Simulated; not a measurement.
Question: All-electron atom: the neptunium ion Np83+ in [He] 2s2 2p5 5p1 (not the ground configuration). Calculated with a radial shooting solver on a logarithmic mesh with Libxc functionals: Dirac Kohn-Sham, BLYP, spin-unpolarised, spherical densities, finite nucleus; open shells fill j = l - 1/2 first; Fermi nuclear charge, rms radius 5.7436 fm. Some entries of the table are withheld. Estimate them.

orbital,occ.,eigenvalue (eV),r(max) (bohr),<r^2> (bohr^2)
1s1/2,2,-128023.4,(1),0.0002535
2s1/2,2,(2),(3),0.003602
2p1/2,2,-30270.88,(4),0.002457
2p3/2,3,-26055.74,(5),0.003531
5p1/2,1,-4244.829,(6),0.1705
5p3/2,0,-4029.593,(7),0.1980

Answer: 
(1) 1s1/2 r(max) (bohr): 0.007967
(2) 2s1/2 eigenvalue (eV): -30849.04
(3) 2s1/2 r(max) (bohr): 0.04731
(4) 2p1/2 r(max) (bohr): 0.03354
(5) 2p3/2 r(max) (bohr): 0.04236
(6) 5p1/2 r(max) (bohr): 0.4116
(7) 5p3/2 r(max) (bohr): 0.4358

The run behind this took 0.08 s of wall time on one thread (processor not recorded).
